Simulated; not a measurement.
Molecule: C₂H₉FO₂, net charge 0, singlet state. 
Geometry from a B3LYP-D3(BJ)/def2-TZVP optimisation:
```xyz
14

F      0.9918    -1.6308    -0.4268
H      0.4530    -1.3170     0.3174
C      1.0924     2.0622    -1.0975
O      0.1473     0.9998    -0.9975
H      1.9457     1.9088    -0.4306
H      0.5787     2.9777    -0.8089
H      1.4546     2.1729    -2.1230
H      0.5852     0.1622    -1.2175
C     -1.8247    -0.8886     1.3485
O     -0.4731    -0.4433     1.2232
H     -2.4363    -0.1282     1.8388
H     -1.8140    -1.7846     1.9661
H     -2.2589    -1.1303     0.3749
H     -0.4338     0.3221     0.6117
```

Quantity: vertical ionisation energy (to the doublet state of charge +1; each state is the SCF solution reached for its spin), in eV. Cores are frozen in the correlated levels unless marked. Open shells are spin-unrestricted. Spin-orbit coupling is left out. Non-relativistic. CBS marks a two-point X^-3 extrapolation of the correlation energy; Hartree-Fock from the larger set. The bracket is a focal-point correction in the basis named.

RI-MP2/CBS(aug-cc-pVTZ,aug-cc-pVQZ)+[CCSD(T)-MP2]/aug-cc-pVTZ gives 11.36 eV.

### Question
Another calculation gave 10.91 eV. Which level was it?
(A) B3LYP/def2-TZVPD
(B) PBE/def2-TZVPD
(C) CAM-B3LYP/def2-TZVPD
(D) SVWN5/def2-TZVPD

### Answer
C, CAM-B3LYP/def2-TZVPD. The others give 9.92 (PBE), 10.50 (B3LYP), 10.08 (SVWN5) eV.
